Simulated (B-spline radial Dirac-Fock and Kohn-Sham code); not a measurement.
**Form factor and incoherent scattering function of Pt⁴⁺**

System: Pt⁴⁺, [Xe] 4f14 5d6, inside a Watson sphere of charge -4 and radius 2.7 Å (a model of the Madelung potential; inside it an electron's potential energy is raised by 21.3 eV).

The computed values come from an atomic code on a B-spline grid: Dirac-Fock orbitals of the configuration average with a finite nucleus. f₀ is the Fourier transform of the spherical electron density, S the Waller-Hartree incoherent function, and s = sin θ/λ. The electron scattering factor follows from the Mott-Bethe formula f_e = 0.023934 Å⁻¹·(Z − f₀)/s².

```csv
s (Å⁻¹),f₀,S,f_e (Å)
0,74.000,0.000,–
0.05,73.393,0.607,44.109
0.1,71.657,2.239,15.180
0.15,69.025,4.463,9.547
0.2,65.803,6.873,7.298
0.25,62.292,9.245,6.015
0.3,58.738,11.523,5.122
0.35,55.307,13.720,4.434
0.4,52.090,15.854,3.876
0.45,49.122,17.924,3.413
0.5,46.403,19.915,3.025
0.6,41.620,23.583,2.419
0.7,37.524,26.773,1.977
0.8,33.933,29.535,1.648
0.9,30.745,31.985,1.396
1,27.916,34.223,1.199
1.1,25.430,36.308,1.040
1.2,23.279,38.268,0.910
1.4,19.904,41.875,0.709
1.6,17.546,45.132,0.565
1.8,15.875,48.054,0.459
2,14.593,50.623,0.379
2.5,11.965,55.548,0.253
3,9.597,58.906,0.182
3.5,7.674,61.373,0.137
4,6.337,63.304,0.107
5,4.933,66.149,0.070
6,4.177,68.108,0.049
```

f₀ starts at the number of electrons, 74, and has fallen to half at s ≈ 0.71 Å⁻¹. The sum of ⟨r²⟩ over the electrons is 33.37 bohr². For an ion f_e diverges as s goes to zero, because of the net charge.
